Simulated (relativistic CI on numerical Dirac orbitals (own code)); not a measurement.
## Slater and spin-orbit integrals, Mt36+

Calculated at this level of theory: Dirac-Coulomb-Breit CI, orbitals from a KLI potential per configuration, model QED, unscaled Slater integrals (own radial code, finite nucleus).

Slater integrals F^k, G^k are unscaled and averaged over j, outside the closed core [Kr] 4d10 4f14; ζ comes from projecting the Hamiltonian with its Breit term on Σ l·s of the shell.

- 5s2.5p6.5d5: F^2(5d,5d) = 187660, F^4(5d,5d) = 130120, ζ(5d) = 107020 cm⁻¹; <r>(5d) = 0.5514, <r^2>(5d) = 0.3421 (bohr units).
- 5s2.5p6.5d4.5f: F^2(5d,5d) = 187670, F^4(5d,5d) = 130110, ζ(5d) = 107230, F^2(5d,5f) = 179990, F^4(5d,5f) = 123520, G^1(5d,5f) = 221550, G^3(5d,5f) = 143390, G^5(5d,5f) = 105380, ζ(5f) = 19524 cm⁻¹; <r>(5d) = 0.5513, <r^2>(5d) = 0.342, <r>(5f) = 0.5804, <r^2>(5f) = 0.382 (bohr units).
- 5s2.5p5.5d6: ζ(5p) = 1.0959e+06, F^2(5d,5d) = 187730, F^4(5d,5d) = 130160, F^2(5p,5d) = 193100, G^1(5p,5d) = 236560, G^3(5p,5d) = 151600, ζ(5d) = 107410 cm⁻¹; <r>(5p) = 0.5066, <r^2>(5p) = 0.2882, <r>(5d) = 0.5511, <r^2>(5d) = 0.3418 (bohr units).

Q: Give the Racah parameters of the d shell in 5s2.5p6.5d5.

A: B = F²/49 − 5F⁴/441 = 2355 cm⁻¹ and C = 35F⁴/441 = 10327 cm⁻¹.

Averages of the first 10 configurations, taken without configuration mixing, which lowers the lowest level and can move excited configurations by several eV; other configurations of the list can lie among them:

| Configuration | Parity | States | Average energy above the lowest level (eV) |
| --- | --- | --- | --- |
| 5s2.5p6.5d5 | even | 252 | 68.2 |
| 5s2.5p6.5d4.5f | odd | 2940 | 284.3 |
| 5s2.5p5.5d6 | odd | 1260 | 320.7 |
| 5s2.5p6.5d3.5f.6s | odd | 3360 | 546.6 |
| 5s2.5p6.5d4.6p | odd | 1260 | 437.8 |
| 5s2.5p6.5d3.6s.6p | odd | 1440 | 700.4 |
| 5s2.5p6.5d3.6s2 | even | 120 | 594.4 |
| 5s2.5p6.5d2.5f.6s2 | odd | 630 | 813.0 |
| 5s2.5p6.5d2.6s2.6p | odd | 270 | 967.1 |
| 5p6.5d7 | even | 120 | 1073.7 |

Run time: the calculation behind this took 0.98 s (wall time) on one thread of Intel Xeon 6975P-C (Granite Rapids). The host was shared with other jobs.
